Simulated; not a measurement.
Input:

Input:
```yaml
crystal:
  periodic: [false, false, false]
  atoms:
    - {symbol: O, position_ang: [-0.00000000, -0.00000000, -1.91661473]}
    - {symbol: B, position_ang: [-0.00000000, -0.00000000, -0.70071918]}
    - {symbol: B, position_ang: [0.00000000, 0.00000000, 0.93800571]}
    - {symbol: O, position_ang: [0.00000000, 0.00000000, 2.12915888]}
    - {symbol: H, position_ang: [-0.00000000, -0.00000000, -2.88678583]}
basis:
  gaussian:
    orbitals: def2-TZVP
hamiltonian:
  xc: {name: PBE}
total_charge: 1
relax: {f_tol: 0.003, max_steps: 100}
```

Problem. What final total energy does it print?

Solution. -200.33547 Eh (PBE/def2-TZVP). The basis has 130 functions.

It need not be the lowest isomer of its formula.
